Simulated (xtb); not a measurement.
C$_{4}$H$_{16}$Al$_{2}$N$_{2}$, singlet, at a GFN2-xTB geometry (such geometries of metal compounds can be far from the true shape).

Input for xtb:
```
$ xtb mol.xyz --gfn 2 --ohess --json

# file mol.xyz
24

Al     1.41999425    -0.02261340    -0.00045873
Al    -1.41999376     0.02261442     0.00124696
N      0.02183753     1.37092001     0.00856248
H      0.03125546     1.99269043    -0.79727496
H      0.03199127     1.97767975     0.82587488
C      2.29981865    -0.03430635     1.78384906
H      2.93402873    -0.91561744     1.92127778
H      1.60313821    -0.02211417     2.62896166
H      2.96177468     0.82671796     1.91901442
C      2.27213763    -0.03851841    -1.79793000
H      2.90380829    -0.92021690    -1.94420669
H      2.93155613     0.82223706    -1.94647020
H      1.56088360    -0.02827392    -2.63079715
N     -0.02182468    -1.37089334     0.01212420
H     -0.03224267    -1.99473936    -0.79209514
H     -0.03096214    -1.97554378     0.83101026
C     -2.29760094     0.03890920     1.78661025
H     -2.95938717    -0.82176269     1.92481735
H     -2.93164122     0.92057270     1.92255399
H     -1.59987118     0.02889489     2.63088537
C     -2.27436942     0.03388634    -1.79519938
H     -2.93397056    -0.82724819    -1.94070053
H     -1.56415056     0.02149337    -2.62892027
H     -2.90622272     0.91520577    -1.94296405
```

**Question.** What harmonic frequencies (imaginary ones negative) does GFN2-xTB in xtb give?

**Answer.** 31, 72, 86, 94, 98, 98, 100, 105, 115, 141, 144, 147, 149, 238, 255, 358, 369, 429, 447, 477, 477, 479, 489, 517, 523, 530, 530, 550, 561, 590, 643, 644, 709, 721, 759, 761, 1327, 1328, 1330, 1331, 1455, 1460, 1470, 1473, 1475, 1479, 1481, 1484, 1484, 1486, 2919, 2921, 2923, 2925, 2926, 2927, 2930, 2933, 2943, 2944, 2944, 2944, 3336, 3339, 3346, 3354 cm⁻¹

**Question.** Estimate the zero-point energy that GFN2-xTB returns for this input.

**Answer.** 117.3 kcal/mol

**Question.** What total energy at the end of the optimisation does GFN2-xTB give?

**Answer.** -24.7418 Eh
